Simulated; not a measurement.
Ionisation ladder of radon, from Rn66+ to Rn85+. Each ion is in the ground configuration listed by NIST, and IE = E(next ion) - E(this ion), with E = 0 for the bare nucleus. Calculated with a radial shooting solver on a logarithmic mesh with Libxc functionals: scalar-relativistic Kohn-Sham, exchange-only LDA, spin-polarised, spherical densities, point nucleus; open shells are filled with parallel spins first (spin-orbit coupling, left out, can overturn this in heavy ions).

| species | configuration | E (hartree) | IE, Delta-SCF (eV) | IE, NIST (eV) | kind | error (eV) |
|---|---|---|---|---|---|---|
| Rn66+ | [Ar] 3d2 | -18750.4608 | 7541.8 | 7630 | theory | -88.2 |
| Rn67+ | [Ar] 3d1 | -18473.3049 | 7706.9 | 7800 | theory | -93.1 |
| Rn68+ | [Ar] | -18190.0800 | 8463.4 | 8260 | theory | +203.4 |
| Rn69+ | [Ne] 3s2 3p5 | -17879.0541 | 8609.3 | 8410 | theory | +199.3 |
| Rn70+ | [Ne] 3s2 3p4 | -17562.6688 | 8752.8 | 8570 | theory | +182.8 |
| Rn71+ | [Ne] 3s2 3p3 | -17241.0093 | 8940.6 | 8710 | theory | +230.6 |
| Rn72+ | [Ne] 3s2 3p2 | -16912.4482 | 9089.5 | 9610 | theory | -520.5 |
| Rn73+ | [Ne] 3s2 3p1 | -16578.4170 | 9236.0 | 9780 | theory | -544.0 |
| Rn74+ | [Ne] 3s2 | -16239.0017 | 10154.6 | 10120 | theory | +34.6 |
| Rn75+ | [Ne] 3s1 | -15865.8265 | 10317.8 | 10290 | theory | +27.8 |
| Rn76+ | [Ne] | -15486.6550 | 22540 | 21770 | theory | +770.4 |
| Rn77+ | [He] 2s2 2p5 | -14658.3122 | 22935 | 22160 | theory | +775.4 |
| Rn78+ | [He] 2s2 2p4 | -13815.4533 | 23322 | 22600 | theory | +722.4 |
| Rn79+ | [He] 2s2 2p3 | -12958.3708 | 23848 | 22990 | theory | +857.8 |
| Rn80+ | [He] 2s2 2p2 | -12081.9813 | 24253 | 26310 | theory | -2056.8 |
| Rn81+ | [He] 2s2 2p1 | -11190.6942 | 24650 | 26830 | theory | -2179.6 |
| Rn82+ | [He] 2s2 | -10284.8080 | 27558 | 27490 | theory | +68.4 |
| Rn83+ | [He] 2s1 | -9272.0559 | 27970 | 27903.1 | theory | +66.7 |
| Rn84+ | [He] | -8244.1860 | 111296 | 110846.3 | theory | +449.5 |
| Rn85+ | 1s1 | -4154.1399 | 113040 | 112842 | theory | +197.7 |

Reference values: NIST Atomic Spectra Database (exp. = measured, semi-emp. = semi-empirical, theory = theoretical value adopted there). Errors are taken from the NIST values before rounding. The ionisation energy per charge of the ion left behind rises most, in proportion, at Rn84+ ([He]), from 332.97 to 1309.4 eV. Open shells are spherical and high-spin; term and fine-structure splittings are not resolved. Spin-orbit splitting is averaged out at the scalar-relativistic level. Nuclear size, the Breit interaction and QED, all absent here, shift the 1s and 2s values of heavy ions.

Run times: 20 timed runs behind this took 0.03 to 0.15 s of wall time each (median 0.1 s), on one thread (processor not recorded).
